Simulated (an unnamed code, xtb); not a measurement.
# Two isomers of CH3F2In

We compare I, `F[CH2][InH][F]`, a singlet, with II, `F[CH](F)[InH2]`, a singlet. Both are isolated molecules in the gas phase, relaxed with B3LYP-D3(BJ)/def2-SVP; the shapes shown needn't be the lowest conformers.

I (Å):

```yaml
atoms:
  - { symbol: C, position_ang: [0.6179, 0.7347, -0.3153] }
  - { symbol: F, position_ang: [0.1047, -2.1571, 1.4042] }
  - { symbol: F, position_ang: [0.0338, 1.9031, -0.7638] }
  - { symbol: In, position_ang: [-0.8144, -0.5097, 0.7883] }
  - { symbol: H, position_ang: [-2.4662, -0.4874, 1.2749] }
  - { symbol: H, position_ang: [1.4671, 0.9739, 0.3475] }
  - { symbol: H, position_ang: [1.0035, 0.1583, -1.1736] }
```

II (Å):

| atom | x (Å) | y (Å) | z (Å) |
| --- | --- | --- | --- |
| C | -2.6817 | 0.0059 | -0.9428 |
| F | -3.1583 | 1.2912 | -0.8908 |
| F | -2.6679 | -0.3816 | -2.2582 |
| In | -0.5851 | -0.0100 | -0.1645 |
| H | -3.4142 | -0.6360 | -0.4201 |
| H | -0.1654 | -0.9836 | 1.2148 |
| H | 0.5443 | 0.9934 | -1.0168 |

Which of the two would you expect CCSD(T)/def2-TZVP electronic energies to favour?

Structure I; the calculation gives E(II) − E(I) = +137.4 kJ/mol.

The same difference at several levels:

```json
{"level": "GFN2-xTB", "geometry": "GFN2-xTB", "E(II) − E(I) (kJ/mol)": "+154.7", "departure from the last row (kJ/mol)": "+17.3", "job, with rough time for the two": "optimisation"}
{"level": "HF/STO-3G", "geometry": "GFN2-xTB", "E(II) − E(I) (kJ/mol)": "+46.4", "departure from the last row (kJ/mol)": "−91.0", "job, with rough time for the two": "single point, 0.66 s"}
{"level": "r2SCAN-D4/def2-SVP", "geometry": "GFN2-xTB", "E(II) − E(I) (kJ/mol)": "+123.2", "departure from the last row (kJ/mol)": "−14.2", "job, with rough time for the two": "single point, 1.7 s"}
{"level": "B3LYP-D3(BJ)/def2-SVP", "geometry": "B3LYP-D3(BJ)/def2-SVP", "E(II) − E(I) (kJ/mol)": "+114.4", "departure from the last row (kJ/mol)": "−23.0", "job, with rough time for the two": "optimisation, 74 s"}
{"level": "HF/def2-TZVP", "geometry": "B3LYP-D3(BJ)/def2-SVP", "E(II) − E(I) (kJ/mol)": "+130.7", "departure from the last row (kJ/mol)": "−6.6", "job, with rough time for the two": "part of the CCSD(T) run"}
{"level": "MP2/def2-TZVP", "geometry": "B3LYP-D3(BJ)/def2-SVP", "E(II) − E(I) (kJ/mol)": "+148.0", "departure from the last row (kJ/mol)": "+10.6", "job, with rough time for the two": "part of the CCSD(T) run"}
{"level": "CCSD(T)/def2-TZVP", "geometry": "B3LYP-D3(BJ)/def2-SVP", "E(II) − E(I) (kJ/mol)": "+137.4", "departure from the last row (kJ/mol)": "", "job, with rough time for the two": "single point, 84 s"}
```

As drawn, II has 1 C–F, 1 In–H in place of 1 F–In, 1 C–H.

None of the levels shown reverses the order. The largest departure from CCSD(T)/def2-TZVP is that of HF/STO-3G, 91.0 kJ/mol.

With harmonic frequencies from B3LYP-D3(BJ)/def2-SVP (ideal gas, rigid rotor, one conformer each, 298.15 K, 1 atm): on the last row, ΔE + ΔZPE = +127.4 kJ/mol. A mode under 50 cm⁻¹ makes harmonic enthalpies and free energies unreliable, so none is given.

The correlated steps freeze 7 core orbitals; the filled d shell of In is correlated, in a basis made for valence electrons. Atoms past krypton carry core potentials in the def2 sets, other sets are all-electron and non-relativistic, and no spin–orbit term is included. Run with the unnamed code, xtb 6.7.1; the last row on 2 threads of Intel(R) Xeon(R) Platinum 8488C (Sapphire Rapids) on a shared host.

Wall-clock times with 7 atoms in the input: unnamed code (10 runs), 0.3 to 57 s each. They ran on 2 threads of Intel Xeon Platinum 8488C (Sapphire Rapids). The machines were shared, so the times are rough. The unnamed code was a development build.
